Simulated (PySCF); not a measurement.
**Field gradients at the hydrogen positions**

Compound: SnHEt3, C6H16Sn.
Structure used (PBE0-D3(BJ)/def2-SVP), in Å, numbered top down from 1:
```xyz
23
C6H16Sn angstrom
Sn    -0.006   -0.006    0.355
H      0.006   -0.038    2.085
C      2.031    0.235   -0.349
C      2.972   -0.871    0.111
H      2.382    1.221   -0.004
H      1.989    0.286   -1.449
H      3.997   -0.722   -0.265
H      3.035   -0.922    1.210
H      2.642   -1.863   -0.240
C     -1.227    1.658   -0.308
C     -0.735    3.014    0.181
H     -2.257    1.466    0.033
H     -1.253    1.620   -1.410
H     -1.379    3.837   -0.174
H     -0.717    3.070    1.281
H      0.286    3.232   -0.170
C     -0.837   -1.874   -0.365
C     -2.244   -2.154    0.146
H     -0.142   -2.679   -0.072
H     -0.817   -1.834   -1.467
H     -2.637   -3.112   -0.233
H     -2.277   -2.204    1.246
H     -2.955   -1.370   -0.162
```

Level: PBE0/pcSseg-1 (def2-TZVP on Sn) (PySCF, non-relativistic but for the core potentials past Kr); Q(2H) = 0.00286 b; rigid geometry, the same for H and D, with no vibrational averaging.

Q: Give the electric field gradient Vzz (the principal value of largest size), its asymmetry and the 2H coupling at each hydrogen.

A: 
```csv
atom,bonded to,bond length (Å),Vzz (au),η,χzz (kHz)
H2,Sn1,1.731,0.1001,0.00,67
H5,C3,1.102,0.2937,0.05,197
H6,C3,1.102,0.2937,0.05,197
H7,C4,1.103,0.2900,0.02,195
H8,C4,1.102,0.2897,0.02,195
H9,C4,1.102,0.2899,0.02,195
H12,C10,1.102,0.2943,0.05,198
H13,C10,1.103,0.2932,0.05,197
H14,C11,1.103,0.2890,0.02,194
H15,C11,1.102,0.2899,0.02,195
H16,C11,1.102,0.2900,0.02,195
H19,C17,1.102,0.2937,0.05,197
H20,C17,1.102,0.2934,0.05,197
H21,C18,1.103,0.2892,0.02,194
H22,C18,1.102,0.2898,0.02,195
H23,C18,1.102,0.2898,0.02,195
```

Q: Average by the element that carries the hydrogen.

A: on Sn: 67 kHz over 1 position, mean bond length 1.731 Å; on C: 196 kHz over 15 positions, mean bond length 1.102 Å.

Q: A static deuteron (I = 1) shows a doublet split by (3/2)χ, (3/4)χ(1 + η) and (3/4)χ(1 − η) with the field along z, y and x of the gradient. What are these for H8?

A: With |χ| = 194.7 kHz and η = 0.023: 292, 149 and 143 kHz, to first order and without motion.

The structure is a single PBE0-D3(BJ)/def2-SVP conformer in the gas phase; no vibrational or solvent corrections. Atoms past krypton carry effective core potentials; spin–orbit coupling is left out. With a basis this small, the couplings can be 20 % off.

Run time: the PBE0/pcSseg-1 Sn:def2-TZVP NMR shielding run behind this (23 atoms in its input) took 61 s of wall time on one thread of Arm Neoverse V1, with a peak memory of 1.4 GiB. The host was shared, so the time is rough.
